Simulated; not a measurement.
Results of a calculation; reference values are marked as such.
All-electron atom: neutral actinium in [Rn] 6d1 7s1 7p1 (not the ground configuration). Level of theory: scalar-relativistic Kohn-Sham, LDA (Slater exchange, Perdew-Wang correlation), spin-polarised, spherical densities, finite nucleus; open shells are filled with parallel spins first (spin-orbit coupling, left out, can overturn this in heavy ions); Fermi nuclear charge, rms radius 5.6697 fm (a radial shooting solver on a logarithmic mesh with Libxc functionals).

Unscreened Slater integrals over Kohn-Sham orbitals (eV). They are taken over the spin-up orbitals.

F0(7p,7p): 4.2341
F2(7p,7p): 2.3082
F0(7p,6d): 5.0158
F2(7p,6d): 2.0006
G1(7p,6d): 1.4591
G3(7p,6d): 1.0355
F0(7p,7s): 4.8055
G1(7p,7s): 2.6240
F0(7p,6p): 5.3652
F2(7p,6p): 1.1951
G0(7p,6p): 0.20506
G2(7p,6p): 0.28141
F0(6d,6d): 7.2673
F2(6d,6d): 3.7502
F4(6d,6d): 2.4577
F0(6d,7s): 6.3759
G2(6d,7s): 2.6043
F0(6d,6p): 8.7981
F2(6d,6p): 3.8447
G1(6d,6p): 3.9152
G3(6d,6p): 2.4419
F0(7s,7s): 5.8641
F0(7s,6p): 7.1812
G1(7s,6p): 0.72092
F0(6p,6p): 12.394
F2(6p,6p): 6.7556

Derived for the open shells (J is the average intra-shell exchange parameter used in DFT+U). 6d: Racah B = F2/49 - 5 F4/441 = 0.04867 eV, C = 35 F4/441 = 0.1951 eV, C/B = 4.01, F4/F2 = 0.655, J = (F2 + F4)/14 = 0.4434 eV. 7p: J = F2/5 = 0.4616 eV.

Run time: the run behind this needed 0.39 s of wall time on one thread (processor not recorded).
